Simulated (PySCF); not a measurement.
Choosing a molecule for a target property.

Species are written as SMILES; each is one conformer at its optimised geometry, gas phase, non-relativistic unless stated. Electronic properties by PySCF.

The conformers computed, where there is a choice (atom-mapped SMILES and torsion angles):
- `[CH2:1]=[CH:2][C@H:3]([CH3:4])[CH2:5][CH2:6][CH2:7][CH3:8]`: C1–C2–C3–C4 -116°, C2–C3–C5–C6 -64°, C3–C5–C6–C7 -178°, C5–C6–C7–C8 179°
- `[CH3:1][CH2:2][C:3](=[S:4])[N:5]([CH3:6])[CH2:7][CH3:8]`: C1–C2–C3–S4 -4°, C2–C3–N5–C6 4°, C3–N5–C7–C8 -92°
- `[CH3:1][CH2:2][CH2:3][N:4]([CH3:5])[CH2:6][C:7]([F:8])([F:9])[F:10]`: C1–C2–C3–N4 -169°, C2–C3–N4–C5 -73°, C3–N4–C6–C7 65°, N4–C6–C7–F8 -62°
- `[CH2:1]=[CH:2][C@@H:3]1[CH2:4][P@@H:5](=[S:6])[C@@H:7]1[CH:8]=[CH2:9]`: C1–C2–C3–C4 -127°, P5–C7–C8–C9 23°
- `[F:1][P:2]([F:3])[P:4]([P:5]([F:6])[F:7])[P:8]([F:9])[F:10]`: F1–P2–P4–P5 -74°, P2–P4–P5–F6 109°, P2–P4–P8–F9 -74°
- `[CH3:1][CH:2]([CH3:3])[C@H:4]1[CH2:5][C@@H:6]([C:7](=[O:8])[Cl:9])[CH2:10]1`: C1–C2–C4–C5 67°, C5–C6–C7–O8 3°

Question: Wanted: dipole moment below 3 D (PBE0/pcSseg-1) and HOMO–LUMO gap below 7 eV (PBE0/pcSseg-1), at GFN2-xTB geometries. Which candidate meets both?
A. `CCCN(C)CC(F)(F)F`
B. `CC(C)[C@H]1C[C@@H](C(=O)Cl)C1`
C. `FP(F)P(P(F)F)P(F)F`
D. `CCC(=S)N(C)CC`
E. `C=C[C@@H]1C[P@@H](=S)[C@@H]1C=C`
F. `C([C@@H](C)C=C)CCC`

Answer: C. Computed values:
```csv
species,dipole moment,HOMO–LUMO gap
C([C@@H](C)C=C)CCC,0.30 D,7.89 eV
FP(F)P(P(F)F)P(F)F,1.59 D,5.96 eV
CCCN(C)CC(F)(F)F,1.86 D,7.79 eV
CC(C)[C@H]1C[C@@H](C(=O)Cl)C1,3.30 D,7.42 eV
C=C[C@@H]1C[P@@H](=S)[C@@H]1C=C,4.48 D,6.38 eV
CCC(=S)N(C)CC,4.69 D,5.25 eV
```

Cost: 6 timed runs behind this (PBE0/pcSseg-1 NMR shielding; inputs of 10 to 24 atoms) took 31 s to 3.2 min of wall time each (median 46 s), on one thread of Arm Neoverse V1 or Arm Neoverse V2 (where recorded). Some hosts were shared with other jobs, which can slow a run.
